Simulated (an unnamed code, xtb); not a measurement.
One start relaxed at several levels (xtb for GFN2-xTB, else the unnamed code in def2-TZVP with def2 ECPs; the unnamed code runs unrestricted): NbF3Cl, start shape: trigonal monopyramidal, Cl at the apex.

```xyz
5

Nb    -0.1683    -0.3568    -0.3756
Cl     0.6733     1.4272     1.5023
F     -0.2877     1.3079    -1.9036
F     -1.9694    -0.8515     0.9017
F      1.7522    -1.5268    -0.1248
```
Charge 0, spin multiplicity 2.

Saddle points are followed down their imaginary modes. Bonds are judged by distance (1.2 times the sum of covalent radii, 1.32 for bridging hydrogen, 1.5 where pieces are held stiffly; atoms across a flat four-ring of two O, N, S or halogen bridges, and doubly bridged s-block atoms, are not joined).

The multiplicity alone is fixed; the levels may sit in different spatial states.

```
level               first stationary point  lowering from it (kcal/mol)                                                              final structure  point group  Cl–Nb bonds (Å)  F–Nb bonds (Å)  lowest mode (cm⁻¹)  rough cost (core-s, shared machine)
-----------  -----------------------------  ---------------------------  ---------------------------------------------------------------------------  -----------  ---------------  --------------  ------------------  -----------------------------------
GFN2-xTB                           minimum                          0.0  same bonds, four-coordinate with largest angles of 161° and 140°, trans F/F           Cs            2.213  1.776 to 1.852                 106                                    -
PBE0-D3(BJ)  first-order saddle, 154i cm⁻¹                          1.9             same bonds, four-coordinate with largest angles of 130° and 123°           Cs            2.279  1.853 to 1.859                 107                                  800
```

Spin–orbit coupling is left out, which matters for heavy atoms. The multiplicity was held at 2; other spin states were not compared, and one may lie lower.
GFN2-xTB: This xTB method has no spin polarisation; the multiplicity only sets the occupations.
PBE0-D3(BJ): At the end point <S²> = 0.75.
